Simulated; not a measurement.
All-electron atom: Gd3+ in [Xe] 4f7 (the NIST ground configuration).

All-electron calculation, non-relativistic Kohn-Sham, RPBE, spin-unpolarised, spherical densities, point nucleus; relativity is left out, which matters for an element this heavy. Program: a radial shooting solver on a logarithmic mesh with Libxc functionals.

Energy parts (hartree):
| part | energy |
|---|---|
| total | -10822.1636 |
| kinetic | 10818.9704 |
| electron-nucleus | -25619.6922 |
| Hartree | 4217.1262 |
| exchange-correlation | -238.5679 |

Orbitals (lengths in bohr, moments of r in powers of bohr; <r^-3> diverges for s and p1/2; r(90%) holds 90 % of the orbital's charge):
| orbital | occ. | eigenvalue (hartree) | <1/r> | <r^-3> | <r^2> | r(90%) |
|---|---|---|---|---|---|---|
| 1s | 2 | -1731.119 | 63.46 | - | 0.0007509 | 0.0421 |
| 2s | 2 | -276.4826 | 14.75 | - | 0.01194 | 0.155 |
| 2p | 6 | -263.0686 | 14.77 | 8946 | 0.008884 | 0.138 |
| 3s | 2 | -61.73040 | 5.563 | - | 0.07733 | 0.380 |
| 3p | 6 | -55.76688 | 5.503 | 1822 | 0.07241 | 0.373 |
| 3d | 10 | -44.66703 | 5.401 | 311.5 | 0.05787 | 0.345 |
| 4s | 2 | -12.93614 | 2.373 | - | 0.3889 | 0.842 |
| 4p | 6 | -10.60319 | 2.280 | 401.3 | 0.4105 | 0.873 |
| 4d | 10 | -6.44739 | 2.075 | 57.87 | 0.4688 | 0.954 |
| 4f | 7 | -1.38729 | 1.580 | 8.737 | 0.8511 | 1.38 |
| 5s | 2 | -2.50241 | 0.9297 | - | 2.222 | 2.02 |
| 5p | 6 | -1.86036 | 0.8298 | 56.84 | 2.756 | 2.27 |

The highest occupied level is 4f at -37.750 eV. The electron density at the nucleus is 1.867e+05 e/bohr^3.

Time and hardware: the run behind this needed 0.13 s of wall time on one thread (processor not recorded).
